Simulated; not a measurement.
Reaction (hydrogenolysis of a C–B bond): `OBCCCl` + H₂ → `CCCl` + `BO`

Computed with an electronic-structure code on PBE0-D4/def2-TZVP structures; ΔE is electronic, products minus reactants. CCSD(T)/CBS is the MP2 limit (def2-TZVPP, def2-QZVPP) plus CCSD(T) − MP2 in def2-TZVPP, frozen cores. This one scheme is used for every species. DFT in def2-TZVPP. Each species was taken in one conformer, which may not be the lowest.

`OBCCCl`:

Cartesian coordinates in Å:
```
O 0.927 2.069 0.296
B 0.656 0.882 -0.292
C -0.674 0.138 0.085
C -0.554 -1.368 0.046
Cl 0.678 -1.935 1.220
H 1.743 2.469 -0.012
H 1.410 0.438 -1.121
H -1.430 0.432 -0.661
H -1.054 0.471 1.055
H -0.223 -1.723 -0.930
H -1.480 -1.875 0.313
```

H₂:

```xyz
2

H     0.342   -0.136    0.059
H    -0.342    0.136   -0.059
```

`CCCl`:

Z-matrix (Å, degrees):
```
C
C 1 1.507
H 1 1.091 2 111.0
H 1 1.094 2 109.6 3 119.7
H 1 1.091 2 111.0 3 -120.6
Cl 2 1.788 1 111.4 3 60.3
H 2 1.089 1 111.9 3 179.1
H 2 1.089 1 111.9 3 -58.5
```

`BO`:

Z-matrix (Å, degrees):
```
B
O 1 1.348
H 1 1.196 2 116.8
H 1 1.202 2 120.7 3 -180.0
H 2 0.961 1 113.5 3 180.0
```

```
          level  ΔE (kJ/mol)
           PBE0        -18.7
CCSD/def2-TZVPP        -19.5
  HF/def2-QZVPP        -39.5
   HF/CBS(def2)        -39.5
```

**Question.** What does CCSD(T)/CBS give? (Best estimate.)

**Answer.** Computed: -14.2 kJ/mol. The listed levels differ from it by -4.5, -5.3, -25.3, -25.3 kJ/mol.

Largest T1 diagnostic among the species: 0.014.

In def2-TZVPP, CCSD(T) changes the Hartree–Fock value by +23.8 kJ/mol (the triples alone add +4.4 kJ/mol) and MP2 changes it by +27.7 kJ/mol. The D4 term adds +9.5 kJ/mol with B3LYP and +5.3 kJ/mol with PBE0; it sums over pairs of atoms, weighted by their polarisabilities, and B3LYP, whose exchange is more repulsive, gets the larger term.

B3LYP here is the variant with VWN-RPA as its local correlation; programs differ in this.

CCSD(T)/CBS has its own doubt, a few kJ/mol and more with outer-core shells, so smaller differences from it don't rank the levels.

Wall-clock times of runs on species here (2 to 11 atoms): PBE0-D4/def2-TZVPP single point (4 runs), 0.05 to 2.2 s each on 2 to 4 threads; PBE0-D4/def2-TZVP relaxation (4 runs), 0.15 to 31 s each on 2 to 4 threads; PBE0-D4/def2-TZVP vibrational analysis (3 runs), 0.15 to 66 s each on 2 threads; MP2/def2-QZVPP single point (2 runs), 12 to 17 s each on 2 to 4 threads; CCSD(T)/def2-TZVPP single point (4 runs), 0.1 s to 1.9 min each on 2 to 4 threads; CCSD(T)/def2-QZVPP single point (2 runs), 0.15 to 37 s each on 2 threads. They ran on Arm Neoverse V1 or Arm Neoverse V2 (where recorded). Some hosts were shared with other jobs. The program was a development build.
